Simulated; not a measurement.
Mt32+, 77 electrons, occupied as [Kr] 4d10 4f14 5s2 5p(1/2: 1, 3/2: 4) 5d10 (not the ground configuration).

All-electron calculation, Dirac Kohn-Sham, relativistic LDA (MacDonald-Vosko exchange, VWN5 correlation), spin-unpolarised, spherical densities, finite nucleus; Fermi nuclear charge, rms radius 6.02 fm (estimated from 0.836 A^(1/3) + 0.57 fm). Program: a radial shooting solver on a logarithmic mesh with Libxc functionals.

Energy parts (eV):
| part | energy |
|---|---|
| total | -1179554.54 |
| kinetic | 1627306.56 |
| electron-nucleus | -3142348.11 |
| Hartree | 348237.77 |
| exchange-correlation | -12750.76 |

Orbitals (lengths in bohr, moments of r in powers of bohr):
[
 {"orbital": "1s1/2", "occ.": "2", "eigenvalue (eV)": "-177165.4", "<r>": "0.01041", "<r^2>": "0.0001570", "small-component weight": "1.90e-01"},
 {"orbital": "2s1/2", "occ.": "2", "eigenvalue (eV)": "-36294.95", "<r>": "0.04271", "<r^2>": "0.002240", "small-component weight": "4.67e-02"},
 {"orbital": "2p1/2", "occ.": "2", "eigenvalue (eV)": "-35336.36", "<r>": "0.03344", "<r^2>": "0.001462", "small-component weight": "4.71e-02"},
 {"orbital": "2p3/2", "occ.": "4", "eigenvalue (eV)": "-26219.56", "<r>": "0.04621", "<r^2>": "0.002609", "small-component weight": "3.64e-02"},
 {"orbital": "3s1/2", "occ.": "2", "eigenvalue (eV)": "-10354.31", "<r>": "0.1126", "<r^2>": "0.01469", "small-component weight": "1.64e-02"},
 {"orbital": "3p1/2", "occ.": "2", "eigenvalue (eV)": "-9893.539", "<r>": "0.1043", "<r^2>": "0.01288", "small-component weight": "1.65e-02"},
 {"orbital": "3p3/2", "occ.": "4", "eigenvalue (eV)": "-7696.631", "<r>": "0.1270", "<r^2>": "0.01880", "small-component weight": "1.33e-02"},
 {"orbital": "3d3/2", "occ.": "4", "eigenvalue (eV)": "-6979.943", "<r>": "0.1083", "<r^2>": "0.01378", "small-component weight": "1.32e-02"},
 {"orbital": "3d5/2", "occ.": "6", "eigenvalue (eV)": "-6588.136", "<r>": "0.1146", "<r^2>": "0.01529", "small-component weight": "1.25e-02"},
 {"orbital": "4s1/2", "occ.": "2", "eigenvalue (eV)": "-3567.454", "<r>": "0.2407", "<r^2>": "0.06565", "small-component weight": "6.40e-03"},
 {"orbital": "4p1/2", "occ.": "2", "eigenvalue (eV)": "-3344.941", "<r>": "0.2362", "<r^2>": "0.06379", "small-component weight": "6.33e-03"},
 {"orbital": "4p3/2", "occ.": "4", "eigenvalue (eV)": "-2717.631", "<r>": "0.2774", "<r^2>": "0.08747", "small-component weight": "5.09e-03"},
 {"orbital": "4d3/2", "occ.": "4", "eigenvalue (eV)": "-2371.291", "<r>": "0.2684", "<r^2>": "0.08292", "small-component weight": "4.88e-03"},
 {"orbital": "4d5/2", "occ.": "6", "eigenvalue (eV)": "-2265.378", "<r>": "0.2794", "<r^2>": "0.08964", "small-component weight": "4.62e-03"},
 {"orbital": "4f5/2", "occ.": "6", "eigenvalue (eV)": "-1810.676", "<r>": "0.2576", "<r^2>": "0.07642", "small-component weight": "4.29e-03"},
 {"orbital": "4f7/2", "occ.": "8", "eigenvalue (eV)": "-1779.277", "<r>": "0.2627", "<r^2>": "0.07931", "small-component weight": "4.18e-03"},
 {"orbital": "5s1/2", "occ.": "2", "eigenvalue (eV)": "-1539.223", "<r>": "0.4649", "<r^2>": "0.2416", "small-component weight": "2.56e-03"},
 {"orbital": "5p1/2", "occ.": "1", "eigenvalue (eV)": "-1438.670", "<r>": "0.4706", "<r^2>": "0.2485", "small-component weight": "2.48e-03"},
 {"orbital": "5p3/2", "occ.": "4", "eigenvalue (eV)": "-1241.671", "<r>": "0.5378", "<r^2>": "0.3236", "small-component weight": "2.05e-03"},
 {"orbital": "5d3/2", "occ.": "4", "eigenvalue (eV)": "-1089.768", "<r>": "0.5541", "<r^2>": "0.3458", "small-component weight": "1.88e-03"},
 {"orbital": "5d5/2", "occ.": "6", "eigenvalue (eV)": "-1057.462", "<r>": "0.5713", "<r^2>": "0.3673", "small-component weight": "1.80e-03"}
]

The highest occupied level is 5d5/2 at -1057.5 eV. The electron density at the nucleus is 2.613e+07 e/bohr^3. Summed over all electrons, <r^2> = 8.480 bohr^2, which gives a Langevin (diamagnetic) susceptibility term of -6.72 x 10^-6 cm^3/mol.

The calculation behind this took 0.11 s (wall time) on one thread (processor not recorded).
